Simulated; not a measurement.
Compare A (`C/N=C\[Se]C`) with its isomer B (`C[Se]CC=N`).

Isolated molecules relaxed with PBE0-D4/def2-TZVP; ΔE leaves out vibrations. CCSD(T)/CBS is the MP2 limit (def2-TZVPP, def2-QZVPP) plus CCSD(T) − MP2 in def2-TZVPP, frozen cores. DFT in def2-TZVPP. B3LYP here is the variant with VWN-RPA as its local correlation; programs differ in this. For Se outer-core shells are correlated without core-valence functions, which leaves a few kJ/mol of doubt a bond. Scalar relativity is left out up to krypton. Each species was taken in one conformer, which may not be the lowest.

Q: Which is lower in electronic energy at CCSD(T)/CBS, and by how much? (An estimate is asked.)

A: the program gave: B, by 3.6 kcal/mol.

Q: Give E(B) − E(A) in kcal/mol with B3LYP-D4, B3LYP, MP2/def2-TZVPP, PBE0-D4, CCSD/def2-TZVPP, HF/def2-TZVPP, r2SCAN-D4. (Estimate.)

A: the program gave: B3LYP-D4 -1.4, B3LYP -0.8, MP2/def2-TZVPP -3.2, PBE0-D4 -2.2, CCSD/def2-TZVPP -4.2, HF/def2-TZVPP -4.6, r2SCAN-D4 -0.3. None reverses the order clearly.

Largest T1 diagnostic: 0.012.

From PBE to PBE0 (25 % exact exchange), in def2-TZVPP and without D4, E(B) − E(A) moves by −2.0 kcal/mol. In def2-TZVPP, CCSD(T) changes the Hartree–Fock value by +1.0 kcal/mol (the triples alone add +0.6 kcal/mol) and MP2 changes it by +1.4 kcal/mol.

Wall times of runs on species here (12 atoms): PBE0-D4/def2-TZVPP single point (2 runs), 1.4 to 3.6 s each; B3LYP-D4/def2-TZVPP single point (2 runs), 2.3 to 5.5 s each; MP2/def2-QZVPP single point (2 runs), 13 to 31 s each; CCSD(T)/def2-TZVPP single point (2 runs), 1.7 to 5.1 min each. They ran on 4 threads of AMD EPYC 9R45 or Arm Neoverse V2. The hosts were shared, so the times are rough. The program was a development build.
